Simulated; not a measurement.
Species: U XXIV. Configuration: [Xe] 4f14 5d1.

Calculated with a radial shooting solver on a logarithmic mesh with Libxc functionals: scalar-relativistic Kohn-Sham, exchange-only LDA, spin-polarised, spherical densities, point nucleus; open shells are filled with parallel spins first (spin-orbit coupling, left out, can overturn this in heavy ions).

Energy parts (hartree):
part                   energy
total             -27760.6980
kinetic            32725.3252
electron-nucleus  -68965.0910
Hartree             8907.3469
exchange            -428.2791

Orbitals (lengths in bohr, moments of r in powers of bohr; r(max) is where P^2 peaks):
1s up: occ. 1; eigenvalue (hartree) -4284.047; r(max) 0.008119
1s down: occ. 1; eigenvalue (hartree) -4284.046; r(max) 0.008119
2s up: occ. 1; eigenvalue (hartree) -817.4627; r(max) 0.04829
2s down: occ. 1; eigenvalue (hartree) -817.4523; r(max) 0.04829
2p up: occ. 3; eigenvalue (hartree) -682.3686; r(max) 0.04128
2p down: occ. 3; eigenvalue (hartree) -682.3595; r(max) 0.04128
3s up: occ. 1; eigenvalue (hartree) -221.0974; r(max) 0.1367
3s down: occ. 1; eigenvalue (hartree) -221.0915; r(max) 0.1367
3p up: occ. 3; eigenvalue (hartree) -183.6060; r(max) 0.1395
3p down: occ. 3; eigenvalue (hartree) -183.5999; r(max) 0.1395
3d up: occ. 5; eigenvalue (hartree) -151.2182; r(max) 0.1139
3d down: occ. 5; eigenvalue (hartree) -151.2098; r(max) 0.1139
4s up: occ. 1; eigenvalue (hartree) -70.59876; r(max) 0.3037
4s down: occ. 1; eigenvalue (hartree) -70.58806; r(max) 0.3038
4p up: occ. 3; eigenvalue (hartree) -58.29157; r(max) 0.3245
4p down: occ. 3; eigenvalue (hartree) -58.28046; r(max) 0.3246
4d up: occ. 5; eigenvalue (hartree) -45.97249; r(max) 0.3270
4d down: occ. 5; eigenvalue (hartree) -45.95937; r(max) 0.3270
4f up: occ. 7; eigenvalue (hartree) -32.93739; r(max) 0.2825
4f down: occ. 7; eigenvalue (hartree) -32.92341; r(max) 0.2825
5s up: occ. 1; eigenvalue (hartree) -29.50084; r(max) 0.6182
5s down: occ. 1; eigenvalue (hartree) -29.44392; r(max) 0.6177
5p up: occ. 3; eigenvalue (hartree) -25.31014; r(max) 0.6772
5p down: occ. 3; eigenvalue (hartree) -25.24510; r(max) 0.6766
5d up: occ. 1; eigenvalue (hartree) -20.77330; r(max) 0.7384
5d down: occ. 0; eigenvalue (hartree) -20.70358; r(max) 0.7378
6s up: occ. 0; eigenvalue (hartree) -16.17981; r(max) 1.119
6s down: occ. 0; eigenvalue (hartree) -16.12174; r(max) 1.120
6p up: occ. 0; eigenvalue (hartree) -14.35918; r(max) 1.223
6p down: occ. 0; eigenvalue (hartree) -14.30771; r(max) 1.224

The highest occupied level is 5d up at -565.27 eV. Spin moment in Bohr magnetons: 1.

The calculation behind this took 0.48 s (wall time) on one thread (processor not recorded).
